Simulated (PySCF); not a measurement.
A species of formula C2H8B2 has this rotational fingerprint, computed with PySCF, PBE0-D3(BJ)/def2-SVP geometry optimisation, gas phase:

| Quantity | Value |
| --- | --- |
| Rotational constants | A = 13430, B = 4695, C = 3748 MHz |
| Dipole components | \|μa\| = 0.76 D, \|μb\| = 0.17 D, \|μc\| = 0.00 D |
| Inertial defect | -10.43 u·Å² |
| κ | -0.80 |

Question: Which candidate fits, each taken in the one conformer that was computed?
A. `[BH2:1][BH:2][CH2:3][CH3:4]` with B1–B2–C3–C4 0°
B. `[BH2:1][CH2:2][BH:3][CH3:4]` with H–B1–C2–B3 89° and -88°, B1–C2–B3–C4 -92°
C. `BB(C)C`

Answer: A. It is BBCC, an asymmetric top, point group Cs. The candidates at the same level (rigid rotor, commonest isotopes):

```
SMILES  A (MHz)  B (MHz)  C (MHz)  μa (D)  μb (D)  μc (D)  Δ (u·Å²)  point group                        rotor
  BCBC    15954     4319     4012    0.64    0.34    0.60    -22.73           C1  near-prolate asymmetric top
  BBCC    13430     4695     3748    0.76    0.17    0.00    -10.43           Cs               asymmetric top
BB(C)C     7482     7115     3944    0.77    0.13    0.20    -10.46      near Cs               asymmetric top
```

`BB(C)C` has B 52 % too high; `BCBC` has A 19 % too high. In the right answer the mirror of this Cs structure is the ab plane, so μc vanishes by symmetry. No structure here is proved a minimum.

Run times: 3 timed runs behind this (PBE0-D3(BJ)/def2-SVP geometry optimisation; inputs of 12 atoms) needed 10 to 16 s of wall time each, on one thread of Arm Neoverse V1 or Arm Neoverse V2 (where recorded). Some hosts were shared with other jobs, which can slow a run.
